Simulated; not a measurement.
**One elementary step**

Start structure (C2H10AlN, singlet), relaxed at PBE0-D4/def2-TZVP:

```xyz
14
angstrom
Al -0.4405 -1.7361 0.2821
H -1.6308 -1.7050 1.3591
H -0.7807 -2.3305 -1.1700
H 1.0505 -1.9554 0.8374
H -1.2432 0.4983 -0.5353
N -0.3258 0.2552 -0.1712
C -0.0744 1.0587 1.0306
C 0.6715 0.5048 -1.2183
H 0.8783 0.7486 1.4618
H -0.0326 2.1269 0.7970
H -0.8609 0.8704 1.7606
H 0.4206 -0.0817 -2.1016
H 1.6464 0.1793 -0.8532
H 0.7214 1.5663 -1.4792
```

The step: C₂H₇N (CNC) + AlH₃ → C₂H₈AlN ([CH3][N]([CH3])[AlH2]) + H₂; bonds formed: H2–H5; dative contacts that become bonds: Al1–N6; bonds broken: Al1–H2, H5–N6. Basis: def2-TZVPP and def2-QZVPP; cores frozen in the correlated methods. Extrapolation: Hartree–Fock as exp(−7.88 √X), correlation as X^−2.97. Energies below are by CCSD(T) at an estimated basis limit (MP2 extrapolated from triple and quadruple zeta, plus CCSD(T) − MP2 in triple zeta).

(1) What are the electronic barrier and the energy of the step, from the start structure to the end structure? (To be estimated.)

No T1 diagnostic of these runs exceeds 0.013.

Answers

(1) Computed: Barrier 35.54 kcal/mol; step energy 14.79 kcal/mol (uphill); reverse barrier, their difference, 20.76 kcal/mol. Barrier and step energy count from the start structure, the reverse barrier from the end structure.

The saddle point: One imaginary mode of 1144i cm⁻¹.
| pair | start (Å) | saddle (Å) | end (Å) |
| --- | --- | --- | --- |
| Al1–N6 | 2.05 | 1.89 | 1.77 |
| H2–H5 | 2.93 | 0.97 | 0.75 |
| Al1–H2 | 1.61 | 1.84 | 2.82 |
| H5–N6 | 1.02 | 1.46 | 3.10 |

Zero-point energy (harmonic, PBE0-D4): ZPE is 72.87 kcal/mol at the start and 68.91 kcal/mol at the saddle, so the barrier goes from 35.54 to 31.59 kcal/mol.

First-order rate constant out of the start structure at 498 K by transition-state theory, with harmonic vibrational free energies alone and no tunnelling: ΔA‡ = 31.32 kcal/mol, so k = (kB T/h) exp(−ΔA‡/kB T) ≈ 10^-1 s⁻¹ (an order of magnitude at best: rotation, the number of equivalent paths and anharmonicity are left out).

The step is the kind of exchange with an N–H group that builds nitride films in atomic layer and chemical vapour deposition.

Labels in which every atom is bracketed show which atoms are joined, not bond orders.

For scale, one of the runs: CCSD(T)/def2-TZVPP, 275 basis functions, launched by `dft run in.yaml --threads 4 --pin off --events-out ev --progress --plain --max-ram 9574MiB`. Hardware: 4 CPU threads of an Intel Xeon Platinum 8488C, shared host. Wall time 86 s; peak host memory 7.4 GiB.
